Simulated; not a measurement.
Neutral livermorium, configuration [Rn] 5f14 6d10 7s2 7p2 7d2 (a chosen configuration; the ground configuration is not known).

All-electron calculation, Dirac Kohn-Sham, exchange-only LDA, spin-unpolarised, spherical densities, finite nucleus; open shells are shared between the two j in proportion to 2j + 1; Fermi nuclear charge, rms radius 6.12 fm (estimated from 0.836 A^(1/3) + 0.57 fm). Program: a radial shooting solver on a logarithmic mesh with Libxc functionals.

Energy parts (eV):
| part | energy |
|---|---|
| total | -1420442.44 |
| kinetic | 2117623.15 |
| electron-nucleus | -4016627.67 |
| Hartree | 498098.42 |
| exchange | -19536.34 |

Orbitals (lengths in bohr, moments of r in powers of bohr):
| orbital | occ. | eigenvalue (eV) | <r> |
|---|---|---|---|
| 1s1/2 | 2 | -210834.0 | 0.009161 |
| 2s1/2 | 2 | -43624.29 | 0.03751 |
| 2p1/2 | 2 | -42708.67 | 0.02865 |
| 2p3/2 | 4 | -29405.74 | 0.04281 |
| 3s1/2 | 2 | -11797.69 | 0.1001 |
| 3p1/2 | 2 | -11308.44 | 0.09196 |
| 3p3/2 | 4 | -8071.861 | 0.1172 |
| 3d3/2 | 4 | -7263.176 | 0.09965 |
| 3d5/2 | 6 | -6736.844 | 0.1063 |
| 4s1/2 | 2 | -3440.306 | 0.2149 |
| 4p1/2 | 2 | -3191.300 | 0.2097 |
| 4p3/2 | 4 | -2257.899 | 0.2554 |
| 4d3/2 | 4 | -1861.450 | 0.2463 |
| 4d5/2 | 6 | -1717.066 | 0.2581 |
| 4f5/2 | 6 | -1197.930 | 0.2369 |
| 4f7/2 | 8 | -1154.935 | 0.2424 |
| 5s1/2 | 2 | -935.1431 | 0.4223 |
| 5p1/2 | 2 | -820.0857 | 0.4268 |
| 5p3/2 | 4 | -544.5806 | 0.5148 |
| 5d3/2 | 4 | -374.8108 | 0.5397 |
| 5d5/2 | 6 | -336.9185 | 0.5649 |
| 6s1/2 | 2 | -194.6928 | 0.8447 |
| 6p1/2 | 2 | -150.6469 | 0.8901 |
| 5f5/2 | 6 | -134.1778 | 0.6350 |
| 5f7/2 | 8 | -125.6375 | 0.6499 |
| 6p3/2 | 4 | -87.6968 | 1.107 |
| 6d3/2 | 4 | -35.2518 | 1.354 |
| 6d5/2 | 6 | -29.5907 | 1.444 |
| 7s1/2 | 2 | -26.6701 | 1.935 |
| 7p1/2 | 0.666667 | -15.7323 | 2.239 |
| 7p3/2 | 1.33333 | -8.0699 | 2.994 |
| 7d3/2 | 0.8 | -0.8156 | 6.103 |
| 7d5/2 | 1.2 | -0.6515 | 6.691 |

The highest occupied level is 7d5/2 at -0.651 eV. Summed over all electrons, <r^2> = 171.6 bohr^2, which gives a Langevin (diamagnetic) susceptibility term of -136 x 10^-6 cm^3/mol.

Time and hardware: the calculation behind this needed 0.24 s (wall time) on one thread (processor not recorded).
